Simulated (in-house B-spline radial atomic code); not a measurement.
**Removing one electron from U LXXXVII (U86+)**

Closed shell [He] 2s2 (2p1/2)2. Computed with a B-spline radial code for spherical atoms: Koopmans values of Dirac-Hartree-Fock plus a diagonal self-energy, in second order or with its direct term screened (direct RPA, with the hole-particle interaction, or full time-dependent Hartree-Fock), linearised in energy; no-pair Dirac-Coulomb Hamiltonian, finite nucleus. Shifts add to the Koopmans value (the ΔSCF shift is orbital relaxation alone); the final value takes TDHF screening with Breit and QED.

The shells are closed in jj coupling only; the real ground state mixes other jj configurations.

Command:
```bash
python run_mb.py task.json out
```
Settings (nuclear radius in fm, box in bohr, cutoff in hartree; a minus after a letter marks j = l - 1/2):
```
basis_form          2
Z                   92
core_configuration  [He] 2s2 2p-2
rms_radius          5.8571
mass_number         238
speed_of_light      137.036
box_radius          1.748
lmax                7
intervals           54
virtual_cutoff      33856.0
```

Cost of the run: 1.6 s on 1 thread of Arm Neoverse V1, with other jobs on the host.

Energies in eV:

| subshell | Koopmans | ΔSCF shift | second order | direct RPA | hole-particle | TDHF | Breit + QED | final |
| --- | --- | --- | --- | --- | --- | --- | --- | --- |
| 2p1/2 | 31159.25 | -2.105 | ? | ? | ? | ? | ? | ? |
| 2s1/2 | 31559.47 | -1.335 | -0.583 | -0.534 | -0.664 | -0.665 | -91.171 | 31467.64 |

Question: What does the self-energy do to 2p1/2?

Answer: It shifts the removal energy by 0.027 eV in second order, 0.156 with direct RPA, -0.010 with the hole-particle term and -0.025 with TDHF screening (quasi-particle weight 1.000); Breit and QED add -95.716 eV. The final value is 31063.51 eV, against 31060 ± 240 eV (NIST, tabulated theory).
